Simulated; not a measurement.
Starting geometry of a relaxation: OsO2, multiplicity 3; pre-relaxed with r2SCANh/def2-TZVP with def2 ECPs. The geometry shown is the pre-relaxed one.

```xyz
3

Os     0.0007     0.0031    -0.4472
O      1.5470    -0.0172     0.2259
O     -1.5477     0.0140     0.2213
```
Charge 0, spin multiplicity 3.

The numbers are results of frozen-core MP2/def2-TZVP with def2 ECPs, unrestricted, not measurements.

Convergence was not reached. Cause: geometry relaxation stalled after 68 steps at max|allowed force component| = 2.84e1 eV/Å: a line search along the steepest descent rejected every trial down to a displacement of 9.8e-6 Å, where the energy changed by +1.45e0 eV against the -4.95e-4 eV the forces predict. The energy disagrees with the forces at that scale, which further steps cannot mend.

It made 68 energy evaluations.
